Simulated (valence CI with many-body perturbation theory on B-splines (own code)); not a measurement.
Values are calculated unless marked as measured or tabulated.
## Hyperfine factors and g values of Bh XXVI

Level of theory: relativistic CI+MBPT: four valence electrons over a frozen Dirac-Fock core [Xe] 4f14 5d10, a basis of 8 s, 8 p, 9 d, 9 f, 6 g, 3 h, 2 i functions for each j, with the one-electron correlation potential Σ1 (screened to all orders), the two-electron term Σ2, the three-electron term Σ3, Breit, model QED; selected single and double excitations, second order for the rest (own B-spline code, finite nucleus).

No measured spectrum was set against this ion. As an estimate, terms of the open shell hold to a few per cent of their energy, and close levels can change places; configurations with another count of f electrons can be misplaced by thousands of cm⁻¹. Core correlation moves these levels by up to 21000 cm⁻¹, and in measured spectra 5 to 20 % of such shifts remained as error; rates that hang on mixing are uncertain with them. The start configuration was taken from a lighter ion of the sequence.

A/g_I is the dipole constant over the nuclear g factor μ/I (μ in nuclear magnetons, uniformly magnetised nucleus), B/Q the quadrupole constant per barn. Both hold the static response of the core; the bare values leave it out. Large factors of s and p1/2 electrons are usually good to 5 to 10 %; those of open d and f shells near neutrality can be off by tens of per cent, and small factors of p3/2, d and f electrons come from cancelling terms and can be off by a factor of two or in sign, in half-filled shells by more. B is blank for J = 1/2, where it vanishes, and for nearly pure S terms. Energies count from the lowest level. Levels with J = 0 are left out.

Levels are named by their leading jj configuration (3d3/2^4 stands for four electrons in 3d with j = 3/2), which in mixed levels can hold well under half, so a name can repeat and another be missing. Letters in brackets count levels of one name in rising energy.

| Level | E (cm⁻¹) | g | A/g_I (MHz) | A/g_I bare | B/Q (MHz/b) | B/Q bare |
| --- | --- | --- | --- | --- | --- | --- |
| (5f5/2^2 6s^2) J=4 | 0.0 | 0.839 | 3370 | 3700 | 5370 | 4210 |
| (5f5/2^3 6s) J=4 | 12638 | 0.664 | -122000 | -116000 | 949 | 785 |
| (5f5/2^2 6s^2) J=2 | 13457 | 0.771 | 3490 | 3390 | -3010 | -2310 |
| (5f5/2^3 6s) J=5 | 23659 | 0.942 | 109000 | 104000 | 715 | 581 |
| (5f5/2^3 6s) J=1 | 38577 | 0.353 | -308000 | -294000 | -173 | -144 |
| (5f5/2^3 6s) J=2 [a] | 43239 | 1.158 | 275000 | 261000 | 846 | 605 |
| (5f5/2 5f7/2 6s^2) J=5 | 45936 | 1.031 | 2640 | 3140 | 6650 | 4880 |
| (5f5/2^3 6s) J=2 [b] | 52472 | 0.537 | -184000 | -175000 | -879 | -665 |
| (5f5/2 5f7/2 6s^2) J=4 | 53777 | 1.068 | 2570 | 3190 | 971 | 572 |
| (5f5/2 5f7/2 6s^2) J=3 | 53869 | 1.081 | 2440 | 2960 | -1850 | -1530 |
| (5f5/2^2 5f7/2 6s) J=6 [a] | 58061 | 1.070 | 83300 | 79700 | 2170 | 1470 |
| (5f5/2^3 6s) J=3 | 58919 | 1.051 | 181000 | 172000 | 1020 | 778 |
| (5f5/2^2 5f7/2 6s) J=5 [a] | 61736 | 0.951 | -43100 | -40300 | 1070 | 678 |
| (5f5/2 5f7/2 6s^2) J=6 | 70669 | 1.083 | 2470 | 3210 | 11300 | 8220 |
| (5f5/2^4) J=4 | 71606 | 0.736 | 5610 | 4350 | -3730 | -2760 |
| (5f5/2^2 5f7/2 6s) J=4 [a] | 71991 | 0.972 | -60300 | -56400 | -2450 | -1930 |
| (5f5/2 5f7/2 6s^2) J=2 | 73257 | 1.168 | 2140 | 2760 | -2890 | -2320 |
| (5f5/2^2 5f7/2 6s) J=2 [a] | 74430 | 1.380 | 146000 | 140000 | -2590 | -2100 |
| (5f5/2^2 5f7/2 6s) J=3 [a] | 75380 | 1.098 | 61200 | 58800 | -4130 | -3180 |
| (5f5/2^2 5f7/2 6s) J=5 [b] | 77202 | 1.062 | 88200 | 84300 | -1410 | -1080 |
| (5f5/2^2 5f7/2 6s) J=7 [a] | 77540 | 1.114 | 75800 | 72800 | 5260 | 3650 |
| (5f5/2 5f7/2 6s^2) J=1 | 82720 | 1.499 | 879 | 1580 | 2230 | 1640 |
| (5f5/2^2 5f7/2 6s) J=1 [a] | 85367 | 1.014 | -212000 | -200000 | -2060 | -1520 |
| (5f5/2^2 5f7/2 6s) J=6 [b] | 85543 | 0.935 | -65300 | -61300 | 6000 | 4360 |
| (5f5/2^2 5f7/2 6s) J=4 [b] | 85839 | 1.153 | 107000 | 102000 | -1440 | -1230 |
| (5f5/2^2 5f7/2 6s) J=2 [b] | 87053 | 1.119 | 29000 | 28500 | -593 | -434 |
| (5f5/2^2 5f7/2 6s) J=3 [b] | 89317 | 1.008 | 20400 | 20000 | 102 | 77.1 |
| (5f5/2^2 5f7/2 6s) J=4 [c] | 89458 | 1.106 | 110000 | 105000 | 628 | 445 |
| (5f5/2^4) J=2 | 90276 | 0.863 | 4500 | 4480 | 3560 | 2730 |
| (5f5/2^2 5f7/2 6s) J=8 | 90732 | 1.135 | 80800 | 77800 | 8660 | 6070 |
| (5f5/2^2 5f7/2 6s) J=3 [c] | 94910 | 1.067 | -1840 | -903 | 534 | 302 |
| (5f5/2^2 5f7/2 6s) J=2 [c] | 98429 | 1.146 | 78500 | 75500 | -249 | -194 |
| (5f5/2^2 5f7/2 6s) J=7 [b] | 98666 | 0.959 | -62300 | -58400 | 10400 | 7510 |
| (5f5/2^2 5f7/2 6s) J=1 [b] | 100160 | 1.310 | -1000 | 851 | -1180 | -925 |
| (5f5/2^2 5f7/2 6s) J=5 [c] | 100630 | 1.131 | 29000 | 28500 | 4830 | 3260 |
| (5f5/2^2 5f7/2 6s) J=6 [c] | 100750 | 1.152 | 101000 | 96700 | 3300 | 2130 |
| (5f7/2^2 6s^2) J=4 | 103370 | 1.136 | 2250 | 2770 | -689 | -488 |
| (5f7/2^2 6s^2) J=6 | 104590 | 1.079 | 2440 | 2730 | 11000 | 8110 |

Run time: the calculation behind this needed 8 min of wall time on one thread of Arm Neoverse V1. The host was shared with other jobs, which can slow a run.
